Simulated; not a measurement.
Input (FCI/STO-3G):

Input:
```yaml
crystal:
  periodic: [false, false, false]
  atoms:
    - {symbol: Zn, position_ang: [-0.00000000, -0.00000000, -0.79086917]}
    - {symbol: Cl, position_ang: [0.00000000, 0.00000000, 1.39565148]}
basis:
  gaussian:
    orbitals: STO-3G
magnetization: {spin_polarized: true, initial_magnetization: 1}
correlation: {method: fci, electrons: outside_noble_gas}
```

End of the output:

```
mean field evaluation 288: about -60182.5339 eV, gradient 1.1e1 eV
mean field evaluation 320: about -60190.5168 eV, gradient 7.7e0 eV
mean field evaluation 352: about -60194.0619 eV, gradient 3.5e-2 eV
mean field -60194.08788767 eV, -2212.0919288535 hartree, gradient 4.9e-8 eV, S^2 1.754780; 25 other end points of the search recorded, 0 dependent functions left out
determinant -60194.08788767 eV, -2212.0919288535 hartree, with singles and doubles -60194.96281740 eV, -2212.1240819282 hartree
determinant -60193.45074817 eV, -2212.0685144088 hartree, with singles and doubles -60194.79249006 eV, -2212.1178225141 hartree
determinant -60193.19771626 eV, -2212.0592156578 hartree, with singles and doubles -60194.60667972 eV, -2212.1109941098 hartree
determinant -60194.08788767 eV, -2212.0919288535 hartree, with singles and doubles -60195.11986325 eV, -2212.1298532568 hartree
determinant -60193.45074817 eV, -2212.0685144088 hartree, with singles and doubles -60195.03351216 eV, -2212.1266799126 hartree
determinant -60193.19771626 eV, -2212.0592156578 hartree, with singles and doubles -60194.89309463 eV, -2212.1215196638 hartree
14 core orbitals not correlated
reference -60190.40443833 eV, -2211.9565645872 hartree; 10, 9 occupied and 3, 4 virtual orbitals, 358 factors
configuration interaction: 0.05 GiB planned
state -60194.95326682 eV, -2212.1237309508 hartree
Total energy: -60194.95326682 eV, -2212.1237309508 hartree
```

The spin state was set by rule; other spins were not relaxed.

The determinant is spin-contaminated: <S^2> is 1.75 against 0.75 for a pure state. In this minimal basis it has a hole in a Zn 3d (δ) orbital and an extra π electron. The FCI state is a pure doublet, but it is not of Σ⁺ symmetry and has five partly filled natural orbitals (1.58, 1.42, 1.01, 0.61, 0.45), so the energy is not that of the ²Σ⁺ ground state of real ZnCl.
